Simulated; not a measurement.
`[BH2][Zn][F]` + NH₃ → `[BH2][Zn][NH2]` + H–F at 400 K and 1 bar (ligand exchange at a Zn–F bond).

Program: an electronic-structure code. Geometries: PBE0-D4/def2-TZVP. ΔE: electronic, gas phase. CCSD(T)/CBS adds triple-zeta CCSD(T) − MP2 to the extrapolated MP2 energy (def2 sets, frozen cores). This one scheme is used for every species. Scalar relativity is left out up to krypton. Each species was taken in one conformer, which may not be the lowest.

```csv
species,CCSD(T)/CBS energy (Eh),H − E (kJ/mol),S (J/(mol·K))
`[BH2][Zn][F]`,-1904.16040,77.7,302.7
NH₃,-56.50880,104.2,203.1
`[BH2][Zn][NH2]`,-1860.24610,141.9,339.8
H–F,-100.39570,36.5,182.2
```

H − E and S are ideal-gas, rigid-rotor, harmonic terms from PBE0-D4/def2-TZVP, for one conformer and one mirror image of each species. 1 Eh = 2625.50 kJ/mol, R = 8.31446 J/(mol·K).

By hand: ΔE, ΔH, ΔS and ΔG.

ΔE = (-1860.24610) + (-100.39570) − (-1904.16040) − (-56.50880) = 0.02740 Eh = 71.9 kJ/mol. Δ(H − E) = 141.9 + 36.5 − 77.7 − 104.2 = -3.5, so ΔH = 68.4 kJ/mol. ΔS = 339.8 + 182.2 − 302.7 − 203.1 = 16.2 J/(mol·K). ΔG = 68.4 − 400 × (16.2)/1000 = 61.9 kJ/mol.

By hand: the equilibrium constant, and the temperature at which ΔG would vanish if ΔH and ΔS stayed fixed.

log₁₀ K = −ΔG/(RT ln 10) = -8.1. ΔG = 0 at ΔH/ΔS = 4222 K, far beyond where these terms or the molecules hold.

ΔH outweighs TΔS. A doubt of 5 kJ/mol in ΔE shifts log₁₀ K by 0.7 here. Other conformers and mirror images would add mixing entropy, several J/(mol·K) or more a flexible species. These are equilibria of isolated gas molecules and say nothing of rates. Largest T1 diagnostic: 0.016 (customary marks: 0.02 for closed shells, 0.045 for open ones).

Wall-clock times of runs on species here (2 to 7 atoms): PBE0-D4/def2-TZVP relaxation (4 runs), 0.76 to 24 s each; PBE0-D4/def2-TZVP vibrational analysis (4 runs), 1.2 to 79 s each. They ran on 2 threads of various AMD EPYC and Arm Neoverse processors (where recorded). Some hosts were shared, so the times are rough. The program was a development build.
